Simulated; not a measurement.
Family: H-ended zinc-blende GaAs [110] rods of face-fused cages. All species are isolated molecules in the gas phase. Each species was relaxed from one start; no search for lower structures was made at this level. All members: neutral, multiplicity 1. Level: PBE-D3(BJ)/def2-SVP.  The removal energy is E(N − 1 electrons) − E(N electrons) at the parent's geometry; ε(HOMO) is measured against the vacuum level.

```tsv
species	−ε(HOMO) (eV)	vertical ionisation energy (Delta-SCF) (eV)
As23Ga23H52 rod of 10 cages	4.46	5.75
As19Ga19H44 rod of 8 cages	4.66	6.01
As15Ga15H36 rod of 6 cages	4.92	6.37
As11Ga11H28 rod of 4 cages	5.25	6.85
As7Ga7H20 rod of 2 cages	5.78	withheld
```

Q: Fit vertical ionisation energy (Delta-SCF) = a + b·x to the 4 complete rows by least squares, with x = −ε(HOMO) in eV. Give a, b and the rms residual, and predict the withheld value.

A: Means of the 4 rows: x̄ = 4.8225, ȳ = 6.245 eV. Σ(x − x̄)² = 0.35007 and Σ(x − x̄)(y − ȳ) = 0.48845, so b = 1.395 and a = ȳ − b·x̄ = -0.482 eV. The rms residual is 0.010 eV. At x = 5.78 the line gives 7.58 eV, outside the range of the fitted rows. The run for As7Ga7H20 rod of 2 cages gave 7.62 eV, so the line is off by 0.04 eV, more than twice the rms residual.

Codes: unnamed code.
